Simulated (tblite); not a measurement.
Run record: tight-binding relaxation, `C(#N)[C@H](/C=C\Br)B(N)N`.

Computed with GFN2-xTB geometry optimisation, gas phase (tblite 0.8.0). Start geometry: from a force field or distance geometry. The input is one job of a driver script: a line of settings, then coordinates in Å.

Command:
```bash
OMP_NUM_THREADS=1 python probes_run.py task.json out
```

Input:
```
{"job": {"kind": "relax", "xc": "GFN2-xTB", "basis": "xTB"}, "charge": 0, "multiplicity": 1}
N     -0.329000    -2.273800    -2.205400
C     -0.147800    -1.322200    -1.573600
C      0.113700    -0.132500    -0.749000
C      1.459600    -0.219100    -0.104800
C      2.163200     0.837900     0.322000
Br     1.566200     2.651900     0.102200
B     -1.051700     0.005700     0.347000
N     -2.041500     1.156600     0.281200
N     -1.193700    -1.041500     1.456000
H      0.065400     0.743100    -1.432900
H      1.882700    -1.213500     0.081000
H      3.122500     0.679400     0.793700
H     -1.507300     2.042700     0.331400
H     -2.494600     1.110600    -0.667100
H     -1.308000    -1.963000     1.000200
H     -0.307200    -1.053400     2.006800
```

Give the output.

```
step      E/eV     max force
  0    -710.94788    2.585
  1    -711.16516    3.557
  2    -711.11308    5.614
  3    -711.30266    0.828
  4    -711.31291    0.445
  5    -711.32113    0.271
  6    -711.33376    0.173
  7    -711.33636    0.166
  8    -711.34718    0.169
  9    -711.35238    0.149
... (129 lines left out)
139    -713.02971    0.027
140    -713.02983    0.030
141    -713.03000    0.030
142    -713.03018    0.031
143    -713.03029    0.033
144    -713.03035    0.035
145    -713.03042    0.018
146    -713.03047    0.017
147    -713.03050    0.011
148    -713.03052    0.010
```

«max force» is the largest atomic force in eV/Å.

From which step on does the largest force stay under 0.1 eV/Å, and how much energy is left to gain from there?

From step 106 (0.041 eV/Å), 9.7 meV above the end.

Main results: energy lowered by 48.0 kcal/mol over 148 steps; largest atomic force 0.010 eV/Å at the end.

Where do the atoms end?

0.873 Å rms from the input after alignment:
```
atom  x, y, z in Å
N1    -0.0331   -2.6163   -1.8296
C2     0.0573   -1.5628   -1.3899
C3     0.1571   -0.2612   -0.7965
C4     1.4933   -0.0859   -0.1559
C5     2.1897    1.0372   -0.1023
Br6    1.6019    2.6693   -0.8742
B7    -1.0021   -0.0713    0.3431
N8    -1.4269    1.2256    0.6321
N9    -1.4915   -1.1926    1.0157
H10    0.0126    0.4909   -1.5785
H11    1.9089   -0.9597    0.3293
H12    3.1429    1.1344    0.3892
H13   -2.1178    1.4386    1.3294
H14   -1.0667    2.0443    0.1759
H15   -1.2291   -2.1327    0.7782
H16   -2.2039   -1.1486    1.7226
```

On one thread of an Arm Neoverse V1, on a shared host, this took 1.2 s of wall time.
Labels such as C1 count atoms from 1, the log's own numbers from 0.
